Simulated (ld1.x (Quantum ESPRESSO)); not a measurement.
# Plane-wave convergence, TM potential for Pt

| Item | Value |
| --- | --- |
| Element | Pt (Z = 78) |
| Generator | ld1.x (Quantum ESPRESSO) 7.5 |
| Type | norm-conserving Troullier–Martins (Kleinman–Bylander form) |
| Functional | LDA (PZ) |
| Relativity | non-relativistic |
| Frozen core | [Kr] 4d10 4f14 5s2 |
| Valence charge | 16 |
| Reference configuration | 5p6 5d8 6s0 6p0 (charge +2) |
| Partial waves | 6s (bound, empty): rc 1.85 bohr; 5p (bound): rc 1.55 bohr; 5d (bound): rc 1.50 bohr |
| Local potential | the d channel |
| Core correction | none |

The pseudo-atom Hamiltonian at the reference potential is diagonalised in spherical Bessel functions j_l(qr) that vanish at 20 bohr, with q² up to the cutoff. All-electron valence levels (Ry): 6s -1.4309, 5p -5.2689, 6p -1.0135, 5d -1.9773.

Problem. How do the lowest levels (Ry) of each channel move with the cutoff, and are there ghosts?

Solution.

| cutoff (Ry) | s #1 | s #2 | s #3 | p #1 | p #2 | d #1 | f #1 | f #2 | Σ f·Δε (mRy) |
| --- | --- | --- | --- | --- | --- | --- | --- | --- | --- |
| 8 | -1.8559 | -0.7201 | -0.3803 | -4.1953 | -0.8519 | -1.2003 | -0.2920 | -0.1698 | 12657.0 |
| 18 | -4.5080 | -1.4146 | -0.5166 | -5.2157 | -1.0053 | -1.7948 | -0.2955 | -0.1730 | 1778.6 |
| 35 | -4.7960 | -1.4285 | -0.5185 | -5.2523 | -1.0140 | -1.9726 | -0.2966 | -0.1740 | 136.4 |
| 50 | -4.7975 | -1.4290 | -0.5187 | -5.2667 | -1.0155 | -1.9767 | -0.2966 | -0.1741 | 17.9 |
| 80 | -4.7981 | -1.4303 | -0.5190 | -5.2684 | -1.0158 | -1.9772 | -0.2966 | -0.1741 | 3.1 |
| 120 | -4.7992 | -1.4308 | -0.5191 | -5.2688 | -1.0158 | -1.9772 | -0.2966 | -0.1741 | 0.1 |
| 400 | -4.7994 | -1.4308 | -0.5192 | -5.2689 | -1.0158 | -1.9772 | -0.2966 | -0.1741 | 0.0 |

Result: ghost state, extra bound levels that the all-electron valence spectrum of the same l lacks: s at -65.3 eV (a true bound ghost makes a file unfit for plane-wave use); 10 mRy is reached at 60 Ry and 1 mRy at 100 Ry.

Time and hardware: the run behind this took 1.6 s of wall time on one thread (processor not recorded).
